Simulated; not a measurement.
Exchange energies: the exact (Fock) value of the Kohn-Sham orbitals and density-functional approximations, as 100 (|E| - |E exact|)/|E exact|, negative where the magnitude is too small. Species: Ca+ [Ar] 4s1; Yb+ [Xe] 4f14 6s1. All-electron calculation, non-relativistic Kohn-Sham, r2SCAN, spin-polarised, spherical densities, point nucleus; meta-GGA in the generalised Kohn-Sham scheme. Program: a radial shooting solver on a logarithmic mesh with Libxc functionals. Every spin shell is full or empty, so the densities are truly spherical. Functionals are evaluated on that one density, not self-consistently.

functional            Ca+       Yb+
exact (hartree)  -35.0988  -275.801
LDA                 -7.42     -3.81
B88                 -0.03     +0.33
PBE                 -0.54     -0.09
PBEsol              -3.30     -1.65
RPBE                -0.07     +0.04
PW91                -0.12     +0.31
WC                  -1.47     -0.41
SOGGA               -3.34     -1.66
G96                 +0.09     +0.71
APBE                +0.53     +0.53
r2SCAN              -0.01     +0.04
Tao-Mo              -0.25     -0.59
TASK                -3.00     -1.79
MVS                 -0.19     +0.25

Run times: of two timed runs behind this, the shorter took 0.22 s of wall time and the longer 0.44 s, on one thread (processor not recorded).
